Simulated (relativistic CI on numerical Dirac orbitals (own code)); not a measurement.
# Sensitivity of the levels of Ds LXIII to α and to the nuclear radius

These numbers are calculated, not measured: Dirac-Coulomb-Breit CI, KLI orbitals optimised for each configuration, derivatives by finite differences, unscaled Slater integrals, QED left out (own radial code, finite nucleus).

Configurations in the expansion (outside the closed core [Ar] 3d10): 4s²4p⁶4d¹⁰4f², 4s²4p⁶4d⁹4f³, 4s²4p⁵4d¹⁰4f³, 4s²4p⁶4d¹⁰4f5s, 4s²4p⁶4d¹⁰4f5p, 4s²4p⁶4d¹⁰5s², 4s4p⁶4d¹⁰4f³, 4s²4p⁶4d⁹4f²5s. Levels of other configurations are missing.

With x = (α/α₀)² − 1 an excitation energy changes as ω = ω₀ + qx; K = 2q/ω₀ is the relative enhancement. Terms are leading LS components, so labels can repeat. The field-shift factor is F = δν/δ⟨r²⟩ for the transition from the lowest level.

Lowest level 4s²4p⁶4d¹⁰4f² ³H4.

| Level | ω₀ (cm⁻¹) | q (cm⁻¹) | K | F (GHz/fm²) |
| --- | --- | --- | --- | --- |
| 4s²4p⁶4d¹⁰4f² ³F2 | 52896 | 6345 | 0.24 | 4.04 |
| 4s²4p⁶4d¹⁰4f² ³P0 | 191923 | 15620 | 0.163 | 15.3 |
| 4s²4p⁶4d¹⁰4f² ³H5 | 326644 | 310200 | 1.9 | 101 |
| 4s²4p⁶4d¹⁰4f² ¹G4 | 352263 | 310300 | 1.76 | 102 |
| 4s²4p⁶4d¹⁰4f² ³F3 | 357012 | 313300 | 1.76 | 103 |
| 4s²4p⁶4d¹⁰4f² ¹I6 | 418945 | 313800 | 1.5 | 108 |
| 4s²4p⁶4d¹⁰4f² ³P2 | 422873 | 311800 | 1.47 | 106 |
| 4s²4p⁶4d¹⁰4f² ³P1 | 462220 | 317400 | 1.37 | 109 |
| 4s²4p⁶4d¹⁰4f² ³H6 | 684347 | 611800 | 1.79 | 201 |
| 4s²4p⁶4d¹⁰4f² ³F4 | 692681 | 623000 | 1.8 | 204 |
| 4s²4p⁶4d¹⁰4f² ¹D2 | 768394 | 623100 | 1.62 | 208 |
| 4s²4p⁶4d¹⁰4f² ¹S0 | 907592 | 617900 | 1.36 | 215 |
| 4s²4p⁶4d⁹4f³ ³G°4 | 3088973 | 33850 | 0.0219 | 457 |
| 4s²4p⁶4d⁹4f³ ⁵H°3 | 3102361 | 47700 | 0.0308 | 461 |
| 4s²4p⁶4d⁹4f³ ⁵G°2 | 3111735 | 45080 | 0.029 | 457 |
| 4s²4p⁶4d⁹4f³ ³H°5 | 3117753 | 32500 | 0.0208 | 459 |
| 4s²4p⁶4d⁹4f³ ³L°7 | 3139289 | 23730 | 0.0151 | 459 |
| 4s²4p⁶4d⁹4f³ ³K°6 | 3140332 | 25770 | 0.0164 | 459 |
| 4s²4p⁶4d⁹4f³ ³D°2 | 3150976 | 40850 | 0.0259 | 461 |
| 4s²4p⁶4d⁹4f³ ³P°1 | 3171982 | 45120 | 0.0284 | 464 |
| 4s²4p⁶4d⁹4f³ ³G°4 | 3190856 | 36450 | 0.0228 | 465 |
| 4s²4p⁶4d⁹4f³ ³F°3 | 3210888 | 39900 | 0.0249 | 463 |
| 4s²4p⁶4d⁹4f³ ⁵D°0 | 3237895 | 55460 | 0.0343 | 471 |

At this charge energies of transitions that change n are usually good to better than 1 %, and those within a shell (Δn = 0) to a few per cent.
